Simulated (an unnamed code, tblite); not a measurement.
Species of one formula, C$_{3}$H$_{7}$AgN$_{2}$Si (singlet), each relaxed with PBE-D4/def2-SVP in the unnamed code.

In the def2 sets Ag takes a core potential, while STO-3G treats all electrons; there is no spin–orbit coupling. The xTB rows come from tblite. B3LYP takes the VWN-RPA correlation. Correlated methods freeze 10 core orbitals; core or outer-core shells of Ag are correlated, in sets that lack core-valence functions.

A: At CCSD(T)/def2-SVP, MP2/def2-TZVP the test of the restricted singlet for broken spin symmetry was undecided. B: At CCSD(T)/def2-SVP, MP2/def2-TZVP the test of the restricted singlet for broken spin symmetry was undecided.

Other spin states weren't relaxed.

A: Ag(IH)(SiH3) (C₃H₇AgN₂Si)

B: Ag(pzH)(SiH3) (C3H7AgN2Si)

Question: Estimate their order by electronic energy at r2SCAN0-D4/def2-TZVP, counted from the lowest.

Answer: B (0.0) < A (0.4), in kcal/mol. Gaps under about 2 kJ/mol are ties within the noise of geometry and basis.

Question: Do the other levels pick the same lowest one?

Answer: Not HF/STO-3G, HF/def2-SVP, HF/def2-TZVP, CCSD/def2-SVP, CCSD(T)/def2-SVP. Energies above each level's lowest (kcal/mol):

```csv
level,A,B
GFN1-xTB,3.6,0.0
GFN2-xTB,5.3,0.0
HF/STO-3G,0.0,6.2
HF/def2-SVP,0.0,1.4
HF/def2-TZVP,0.0,1.0
PBE-D4/def2-SVP,1.4,0.0
PBE-D4/def2-TZVP,1.4,0.0
revPBE-D4/def2-TZVP,2.1,0.0
r2SCAN-D4/def2-TZVP,1.3,0.0
B3LYP-D4/def2-TZVP,1.5,0.0
PBE0-D4/def2-SVP,0.3,0.0
PBE0-D4/def2-TZVP,0.4,0.0
r2SCAN0-D4/def2-TZVP,0.4,0.0
MP2/def2-SVP,1.8,0.0
MP2/def2-TZVP,1.6,0.0
CCSD/def2-SVP,0.0,0.6
CCSD(T)/def2-SVP,0.0,0.1
```
Point groups (tolerance 0.1 Å): A not assigned, B not assigned.

Time and hardware (inputs of 14 atoms): wall time on Arm Neoverse V1 of CCSD(T)/def2-SVP single point in the unnamed code (2 runs), 77 to 79 s each on 4 threads. Each time covers all that its run computed. The hosts were shared, so the times are rough. The unnamed code was a development build.
